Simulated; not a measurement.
Values are calculated unless marked as measured or tabulated.
Neutral tennessine inside a hard spherical wall (all orbitals vanish at R), configuration held at [Rn] 5f14 6d10 7s2 7p5 and not refilled when levels cross. Level of theory: scalar-relativistic Kohn-Sham, LDA (Slater exchange, VWN5 correlation), spin-polarised, spherical densities, finite nucleus; open shells are filled with parallel spins first (spin-orbit coupling, left out, can overturn this in heavy ions); Fermi nuclear charge, rms radius 6.13 fm (estimated from 0.836 A^(1/3) + 0.57 fm) (a radial shooting solver on a logarithmic mesh with Libxc functionals). Eigenvalues in eV for spin up, with the zero of energy where the potential of the charges vanishes at infinity; a dash marks a level that is unbound or too diffuse for the functional's potential to be trusted. A positive occupied level is held by the wall or, in an anion where self-interaction has pushed it up, behind a barrier. The pressure on the wall is -dE/dV.

R (bohr)  E (hartree)  kinetic (hartree)    e(6p)    e(6d)    e(7s)   e(7p)  e(7d, empty)  e(6f, empty)  pressure (GPa)
free      -52863.4362          73019.230  -103.37  -31.409  -24.973  -6.569             -             -               0
20        -52863.4362          73019.230  -103.37  -31.409  -24.973  -6.569         0.699         1.527        < 0.0001
15        -52863.4362          73019.230  -103.37  -31.409  -24.973  -6.569         0.912         2.440        < 0.0001
10        -52863.4360          73019.232  -103.35  -31.391  -24.956  -6.554         1.564         4.457         0.00725
6         -52863.3869          73019.576  -102.04  -30.127  -23.809  -5.441         5.605         9.554            4.27
4         -52862.6483          73023.323  -95.157  -23.689  -18.051   2.223        21.465        20.414             172
3.5       -52861.7208          73027.704  -90.172  -19.152  -13.610   9.121        33.869        27.417             531
2         -52830.6363          73152.949  -28.400   46.214   78.030  146.73        223.81        122.22           46400
1.5       -52739.0588          73471.666   71.007   173.18   294.18  429.45        555.17        291.43          382000

Timing: 9 timed runs behind this needed 0.4 to 0.46 s of wall time each (median 0.43 s), on one thread (processor not recorded).
